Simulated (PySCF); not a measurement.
**From a computed spectrum to the compound**

A species of 7 atoms with charge 0 has these harmonic modes (PBE0, small Gaussian bases with core potentials, PySCF 2.14.0):

```json
{"cm⁻¹": "69", "km/mol": "0.0", "symmetry": "a2"}
{"cm⁻¹": "101", "km/mol": "6.4", "symmetry": "b1"}
{"cm⁻¹": "275", "km/mol": "40.2", "symmetry": "a1"}
{"cm⁻¹": "301", "km/mol": "20.3", "symmetry": "b2"}
{"cm⁻¹": "342", "km/mol": "18.4", "symmetry": "a1"}
{"cm⁻¹": "501", "km/mol": "46.4", "symmetry": "b1"}
{"cm⁻¹": "524", "km/mol": "39.0", "symmetry": "a1"}
{"cm⁻¹": "559", "km/mol": "1.5", "symmetry": "b2"}
{"cm⁻¹": "797", "km/mol": "86.7", "symmetry": "b2"}
{"cm⁻¹": "858", "km/mol": "0.0", "symmetry": "a2"}
{"cm⁻¹": "887", "km/mol": "67.1", "symmetry": "a1"}
{"cm⁻¹": "1186", "km/mol": "72.5", "symmetry": "b2"}
{"cm⁻¹": "1336", "km/mol": "465.1", "symmetry": "a1"}
{"cm⁻¹": "1866", "km/mol": "103.7", "symmetry": "b2"}
{"cm⁻¹": "1887", "km/mol": "890.7", "symmetry": "a1"}
```

**Question.** Which species is it, and in which structure?

**Answer.** Nd(ox) (singlet in the valence; each metal's 4f electrons, 4 of them, lie in its core potential, out of spins and levels):
```xyz
7

Nd    0.0000    0.0000   -1.1325
O     1.3076    0.0000    0.6792
O    -1.3076    0.0000    0.6792
C     0.7909    0.0000    1.8930
C    -0.7909    0.0000    1.8930
O     1.4054    0.0000    2.9245
O    -1.4054    0.0000    2.9245
```
Ideal gas at 298.15 K and 1 bar: S = 365.8 J/(mol K), Cp = 94.3 J/(mol K), H − H(0 K) = 19.4 kJ/mol (rigid rotor, harmonic modes, spin degeneracy alone, that of the 4f electrons in the core included). An lcecp potential fixes the number of 4f electrons, so in runs with it no electron can move into or out of that shell; real Nd(II) is rare or takes another configuration.
 The answer isn't unique; the calculation gave this one.

The PySCF run behind this (7 atoms in its input) took 92 s of wall time on 2 threads of Arm Neoverse V2. The host was shared with other jobs.
